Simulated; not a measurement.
Reaction (redistribution): `O=C=[N][Ge]([F])([F])[F]` + `OB(F)F` → `[OH][Ge]([F])([F])[F]` + `O=C=NB(F)F`

Calculated with an electronic-structure code (gas phase, PBE0-D4/def2-TZVP geometries, no zero-point term in ΔE). CCSD(T)/CBS is the MP2 limit (def2-TZVPP, def2-QZVPP) plus CCSD(T) − MP2 in def2-TZVPP, frozen cores. This one scheme is used for every species. Functionals use def2-TZVPP. HSE06 is defined as in plane-wave codes. For Ge outer-core shells are correlated without core-valence functions, which leaves a few kJ/mol of doubt a bond. Scalar relativity is left out up to krypton. Each species was taken in one conformer, which may not be the lowest.

| level | ΔE (kJ/mol) |
| --- | --- |
| HSE06-D4 | 34.1 |
| BLYP | 26.2 |

What does CCSD(T)/CBS give? (Best estimate.)

The program gave: +37.3 kJ/mol. The listed levels differ from it by -3.2, -11.1 kJ/mol.

Largest T1 diagnostic among the species: 0.016.

From BLYP to BHLYP (50 % exact exchange), in def2-TZVPP and without D4, ΔE moves by +10.0 kJ/mol. At CCSD(T), def2-SVP lies +6.3 kJ/mol from the extrapolated value and def2-TZVPP +0.9 kJ/mol. Leaving LDA and LC-ωPBE aside and taking each functional with its dispersion term where it has one, the values, not all of them listed here, spread over 9.7 kJ/mol, from BLYP-D4 to BHLYP-D4.

CCSD(T)/CBS has its own doubt, a few kJ/mol and more with outer-core shells, so smaller differences from it don't rank the levels.

Wall times of runs on species here (5 to 7 atoms): BLYP-D4/def2-TZVPP single point (4 runs), 0.7 to 1.9 s each; BHLYP-D4/def2-TZVPP single point (4 runs), 0.8 to 2.6 s each; PBE0-D4/def2-TZVP relaxation (4 runs), 7 to 38 s each; CCSD(T)/def2-TZVPP single point (4 runs), 7 s to 2.9 min each. They ran on 2 to 4 threads of various Arm Neoverse and Intel Xeon processors (where recorded). Some hosts were shared, and the program was a development build.
